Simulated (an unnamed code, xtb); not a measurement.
One start, two levels: C2H9FSi2 (intended: SMILES CC(F)([SiH3])[SiH3]), force-field geometry of the drawing.

```xyz
14

C      1.4428    -0.2496     0.5698
C      0.1364    -0.4406    -0.1982
F      0.1843    -1.6337    -0.8953
Si    -1.3180    -0.4894     0.9830
Si    -0.1197     0.9607    -1.4163
H      2.3020    -0.2345    -0.1345
H      1.4311     0.7044     1.1404
H      1.5952    -1.0898     1.2807
H     -2.5618    -0.6892     0.2244
H     -1.3935     0.7785     1.7243
H     -1.1414    -1.5996     1.9308
H     -1.3738     0.7484    -2.1541
H      1.0037     0.9961    -2.3643
H     -0.1872     2.2381    -0.6907
```
Charge 0, spin multiplicity 1.

With GFN2-xTB (xtb) the first stationary point (minimum) lies 3.27 kcal/mol below the start; the intended bonds are there; point group Cs.

Problem. What does PBE0/def2-TZVP, restricted (unnamed code) give from the same start?

Solution. The same connectivity: the first stationary point (minimum) lies 1.98 kcal/mol below the start; the intended bonds are there; point group Cs.
Distances (Å): C1–C2 1.517, C1–H6 1.094, C1–H7 1.093, C1–H8 1.094, C2–F3 1.422, C2–Si4 1.904, C2–Si5 1.904, Si4–H9 1.484, Si4–H10 1.488, Si4–H11 1.486, Si5–H12 1.484, Si5–H13 1.486, Si5–H14 1.488; angles (°): C2–C1–H6 111.0, C2–C1–H7 110.4, C2–C1–H8 111.0, H6–C1–H7 108.1, H6–C1–H8 108.1, H7–C1–H8 108.1, C1–C2–F3 107.8, C1–C2–Si4 111.9, C1–C2–Si5 111.9, F3–C2–Si4 106.0, F3–C2–Si5 106.0, Si4–C2–Si5 112.8, C2–Si4–H9 110.2, C2–Si4–H10 108.9 (the first ones only). PBE0: Another start of this set ends 16.7 kcal/mol lower at this level (C2H7FSi2 + H2, closest contact H···H 3.33 Å; C1). Bonds are judged by distance (1.2 times the sum of covalent radii, 1.32 for bridging hydrogen, 1.5 where pieces are held stiffly; atoms across a flat four-ring of two O, N, S or halogen bridges, and doubly bridged s-block atoms, are not joined).
